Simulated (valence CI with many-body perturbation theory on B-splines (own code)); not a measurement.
## Energy levels of No29+

Computed by configuration interaction combined with many-body perturbation theory (CI+MBPT): five valence electrons over a frozen Dirac-Fock core [Xe] 4f14, radial functions for each j: 7 s, 7 p, 8 d, 6 f, 4 g, 1 h, with the one-electron correlation potential Σ1 (screened to all orders), the two-electron term Σ2, the three-electron term Σ3, Breit, model QED; selected single and double excitations, second order for the rest (own B-spline code, finite nucleus).

The last digits are not significant, and no measured levels were compared; by estimate large intervals hold to a few tenths of a per cent, small ones and those within an open d or f shell to about a per cent. Only levels of the ground parity were solved; by the run's estimate the other parity begins above the list, which can be wrong where configurations are misplaced.

Levels 1 to 37 of 37, with energies above the lowest level, (5d3/2^4 5d5/2) J=5/2. "Leading %" is the weight of the configuration and term that name the level; weights of strongly mixed levels are sums over their largest components and can fall short. In the jj column 3d3/2^4 stands for four electrons in 3d with j = 3/2. Lifetimes count E1, E2, E3, M1 and M2 decay at the calculated energies, and are blank where another channel may lead or the interval is too uncertain; long ones can be off by a factor of two.

| No. | Configuration | Term | J | E (eV) | Leading % | g | Second component | Lifetime | Leading jj |
| --- | --- | --- | --- | --- | --- | --- | --- | --- | --- |
| 1 | 5d⁵ | ²D | 5/2 | 0.000 | 25 | 1.275 | 24 % 5d⁵ ⁴P |  | 5d3/2^4 5d5/2 (97 %) |
| 2 | 5d⁵ | ⁶S | 5/2 | 17.535 | 34 | 1.342 | 22 % 5d⁵ ²F | 10.9 μs | 5d3/2^3 5d5/2^2 (95 %) |
| 3 | 5d⁵ | ⁴G | 7/2 | 20.696 | 31 | 1.174 | 24 % 5d⁵ ²F | 22.3 μs | 5d3/2^3 5d5/2^2 (99 %) |
| 4 | 5d⁵ | ⁴D | 3/2 | 21.086 | 39 | 1.150 | 27 % 5d⁵ ⁴P | 10.4 μs | 5d3/2^3 5d5/2^2 (99 %) |
| 5 | 5d⁵ | ²H | 11/2 | 21.485 | 44 | 1.104 | 31 % 5d⁵ ⁴G |  | 5d3/2^3 5d5/2^2 (99 %) |
| 6 | 5d⁵ | ²G | 9/2 | 22.613 | 33 | 1.138 | 25 % 5d⁵ ⁴G | 7.52 ms | 5d3/2^3 5d5/2^2 (98 %) |
| 7 | 5d⁵ | ²D | 5/2 | 23.470 | 35 | 1.130 | 25 % 5d⁵ ⁴D | 374 μs | 5d3/2^3 5d5/2^2 (96 %) |
| 8 | 5d⁵ | ⁴P | 1/2 | 24.360 | 38 | 1.758 | 33 % 5d⁵ ²S | 1.56 ms | 5d3/2^3 5d5/2^2 (94 %) |
| 9 | 5d⁵ | ²F | 7/2 | 24.626 | 40 | 1.068 | 35 % 5d⁵ ²G | 537 μs | 5d3/2^3 5d5/2^2 (98 %) |
| 10 | 5d⁵ | ²D | 3/2 | 29.133 | 63 | 0.801 | 19 % 5d⁵ ⁴F | 105 μs | 5d3/2^3 5d5/2^2 (94 %) |
| 11 | 5d⁵ | ⁶S | 5/2 | 37.998 | 36 | 1.328 | 26 % 5d⁵ ²D | 5.24 μs | 5d3/2^2 5d5/2^3 (94 %) |
| 12 | 5d⁵ | ⁴D | 7/2 | 40.359 | 52 | 1.216 | 42 % 5d⁵ ⁴G | 9.28 μs | 5d3/2^2 5d5/2^3 (99 %) |
| 13 | 5d⁵ | ⁴G | 11/2 | 40.886 | 50 | 1.097 | 49 % 5d⁵ ²I | 13.8 μs | 5d3/2^2 5d5/2^3 (99 %) |
| 14 | 5d⁵ | ⁴G | 9/2 | 41.226 | 63 | 1.148 | 35 % 5d⁵ ²G | 13.8 μs | 5d3/2^2 5d5/2^3 (98 %) |
| 15 | 5d⁵ | ⁴D | 1/2 | 42.032 | 78 | 0.453 | 18 % 5d⁵ ²S | 7.44 μs | 5d3/2^2 5d5/2^3 (98 %) |
| 16 | 5d⁵ | ²I | 13/2 | 42.583 | 100 | 1.074 |  | 67.3 μs | 5d3/2^2 5d5/2^3 (100 %) |
| 17 | 5d⁵ | ⁴P | 3/2 | 42.732 | 53 | 1.170 | 35 % 5d⁵ ⁴F | 5.37 μs | 5d3/2^2 5d5/2^3 (98 %) |
| 18 | 5d⁵ | ²F | 5/2 | 42.930 | 42 | 1.020 | 32 % 5d⁵ ⁴D | 9.66 μs | 5d3/2^2 5d5/2^3 (98 %) |
| 19 | 5d⁵ | ²H | 9/2 | 44.702 | 52 | 1.110 | 48 % 5d⁵ ⁴F | 8.16 μs | 5d3/2^2 5d5/2^3 (99 %) |
| 20 | 5d⁵ | ²G | 7/2 | 45.138 | 61 | 0.990 | 35 % 5d⁵ ²F | 26.9 μs | 5d3/2^2 5d5/2^3 (99 %) |
| 21 | 5d⁵ | ⁴F | 5/2 | 45.434 | 65 | 1.056 | 26 % 5d⁵ ²D | 7.80 μs | 5d3/2^2 5d5/2^3 (98 %) |
| 22 | 5d⁵ | ²D | 3/2 | 45.559 | 83 | 0.867 | 15 % 5d⁵ ⁴D | 19.5 μs | 5d3/2^2 5d5/2^3 (94 %) |
| 23 | 5d⁵ | ⁴P | 1/2 | 47.096 | 47 | 1.758 | 41 % 5d⁵ ²P | 10.6 μs | 5d3/2^2 5d5/2^3 (91 %) |
| 24 | 5d⁵ | ²G | 7/2 | 47.433 | 48 | 1.037 | 32 % 5d⁵ ²F | 15.1 μs | 5d3/2^2 5d5/2^3 (97 %) |
| 25 | 5d⁵ | ²G | 9/2 | 49.619 | 80 | 1.106 | 11 % 5d⁵ ²H | 27.3 μs | 5d3/2^2 5d5/2^3 (98 %) |
| 26 | 5d⁵ | ²P | 3/2 | 53.058 | 74 | 1.187 | 23 % 5d⁵ ²D | 25.3 μs | 5d3/2^2 5d5/2^3 (98 %) |
| 27 | 5d⁵ | ²D | 5/2 | 54.288 | 80 | 1.187 | 9 % 5d⁵ ²F | 14.9 μs | 5d3/2^2 5d5/2^3 (95 %) |
| 28 | 5d⁵ | ⁴P | 5/2 | 61.414 | 34 | 1.249 | 27 % 5d⁵ ²F | 3.38 μs | 5d3/2 5d5/2^4 (97 %) |
| 29 | 5d⁵ | ²F | 7/2 | 63.885 | 29 | 1.189 | 27 % 5d⁵ ⁴F | 4.93 μs | 5d3/2 5d5/2^4 (99 %) |
| 30 | 5d⁵ | ⁴D | 3/2 | 64.494 | 31 | 1.012 | 29 % 5d⁵ ²D | 3.98 μs | 5d3/2 5d5/2^4 (98 %) |
| 31 | 5d⁵ | ²H | 11/2 | 64.714 | 54 | 1.077 | 26 % 5d⁵ ²I | 6.24 μs | 5d3/2 5d5/2^4 (99 %) |
| 32 | 5d⁵ | ²G | 9/2 | 66.191 | 51 | 1.120 | 19 % 5d⁵ ⁴F | 6.93 μs | 5d3/2 5d5/2^4 (98 %) |
| 33 | 5d⁵ | ²D | 5/2 | 67.309 | 58 | 1.114 | 23 % 5d⁵ ²F | 6.21 μs | 5d3/2 5d5/2^4 (96 %) |
| 34 | 5d⁵ | ²G | 7/2 | 68.096 | 50 | 1.021 | 36 % 5d⁵ ²F | 6.86 μs | 5d3/2 5d5/2^4 (98 %) |
| 35 | 5d⁵ | ²P | 1/2 | 69.613 | 45 | 1.356 | 38 % 5d⁵ ²S | 6.72 μs | 5d3/2 5d5/2^4 (94 %) |
| 36 | 5d⁵ | ²D | 3/2 | 74.041 | 74 | 0.860 | 16 % 5d⁵ ²P | 5.23 μs | 5d3/2 5d5/2^4 (96 %) |
| 37 | 5d⁵ | ²D | 5/2 | 87.013 | 37 | 1.162 | 24 % 5d⁵ ²F | 2.89 μs | 5d5/2^5 (97 %) |

The ionisation energy to 5d⁴ ³P0 of the next ion comes out as 876.19 eV (NIST: 875 ± 4 eV (theoretical)). All 37 levels together are meant to be complete up to 90.504 eV.

The calculation behind this took 5.7 min (wall time) on one thread of Arm Neoverse V1. The host was shared, so the time is rough.
